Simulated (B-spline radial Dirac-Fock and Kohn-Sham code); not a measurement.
# Two-hole binding energies of Th⁴⁺

System: thorium as Th⁴⁺, configuration 1s2 2s2 2p6 3s2 3p6 3d10 4s2 4p6 4d10 4f14 5s2 5p6 5d10 6s2 6p6, inside a Watson sphere of charge -4 and radius 2.4 Å (a model of the Madelung potential; inside it an electron's potential energy is raised by 24.0 eV).

Input file task.json (cfg lists n, l and occupation; rrms is the nuclear radius in fm):

```json
{"items": [{
  "Z": 90,
  "q": 4,
  "cfg": [[1, 0, 2], [2, 0, 2], [2, 1, 6], [3, 0, 2], [3, 1, 6], [3, 2, 10], [4, 0, 2], [4, 1, 6], [4, 2, 10], [4, 3, 14], [5, 0, 2], [5, 1, 6], [5, 2, 10], [6, 0, 2], [6, 1, 6]],
  "A": 232,
  "rrms": 5.7848,
  "watson": [-4, 2.4],
  "do": ["binding", "quiet", "double"]
}]}
```

Run with: `python xray_run.py task.json out`

Calculated with a radial atomic solver, using relaxed Dirac-Fock hole states (ΔSCF) with Breit and QED corrections and a finite nucleus. U is the two-hole binding energy less the two single-hole energies, the effective repulsion of the holes after relaxation. Each two-hole energy is an average over J within one jj subconfiguration.

```tsv
holes	E(a) (eV)	E(b) (eV)	E(ab) (eV)	U (eV)
1s⁻¹ 2p1/2⁻¹	109662.5	19712.9	129974.0	598.6
1s⁻¹ 3d3/2⁻¹	109662.5	3513.2	113317.0	141.3
2p3/2⁻²	16320.4	16320.4	32946.5	305.7
2p1/2⁻¹ 3s⁻¹	19712.9	5211.7	25055.3	130.7
2s⁻¹ 3d3/2⁻¹	20497.9	3513.2	24148.0	136.8
2p1/2⁻¹ 3d3/2⁻¹	19712.9	3513.2	23362.1	136.0
2p3/2⁻¹ 3d5/2⁻¹	16320.4	3354.6	19803.1	128.1
4d3/2⁻¹ 4d5/2⁻¹	738.9	701.3	1481.1	40.9
4f5/2⁻²	364.8	364.8	770.7	41.0
4f7/2⁻²	355.6	355.6	752.1	40.9
5p1/2⁻²	255.4	255.4	?	?
5p1/2⁻¹ 5p3/2⁻¹	255.4	209.1	487.1	22.6
5d3/2⁻²	113.8	113.8	247.8	20.2
5d3/2⁻¹ 5d5/2⁻¹	113.8	106.9	241.0	20.3
```

Q: Give the missing two-hole energy and U.

A: E(ab) = 536.0 eV and U = 25.3 eV.
